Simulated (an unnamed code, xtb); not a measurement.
One start relaxed at several levels (xtb for GFN2-xTB, else the unnamed code in def2-TZVP; the unnamed code runs restricted): silole (intended: SMILES C1=C[SiH2]C=C1), every atom displaced at random, sigma 0.10 A.

```xyz
11

C     -0.7433    -0.8825     0.5833
C     -1.1808     0.3587     0.0366
Si     0.0802     1.1648    -0.7852
C      1.3001    -0.1139    -0.0702
C      0.5176    -1.1161     0.7200
H     -1.3163    -1.6144     1.0581
H     -2.1764     0.3993     0.0031
H      0.0395     2.4057    -0.2301
H     -0.0838     1.1619    -2.3101
H      2.4775    -0.0868    -0.1970
H      1.0856    -1.6767     1.1914
```
Charge 0, spin multiplicity 1.

Bonds are judged by distance (1.2 times the sum of covalent radii, 1.32 for bridging hydrogen, 1.5 where pieces are held stiffly; atoms across a flat four-ring of two O, N, S or halogen bridges, and doubly bridged s-block atoms, are not joined).

| level | first stationary point | lowering from it (kcal/mol) | final structure | point group | C–C bonds (Å) | C–Si bonds (Å) | C–H bonds (Å) | lowest mode (cm⁻¹) | rough cost (core-s, shared machine) |
|---|---|---|---|---|---|---|---|---|---|
| GFN2-xTB | minimum | 0.0 | same bonds | C2v | 1.338 to 1.457 | 1.887 | 1.077 to 1.082 | 230 | - |
| PBE | minimum | 0.0 | same bonds | C2v | 1.354 to 1.481 | 1.873 | 1.089 to 1.095 | 234 | 200 |
| PBE0 | minimum | 0.0 | same bonds | C2v | 1.342 to 1.477 | 1.863 | 1.082 to 1.087 | 242 | 300 |
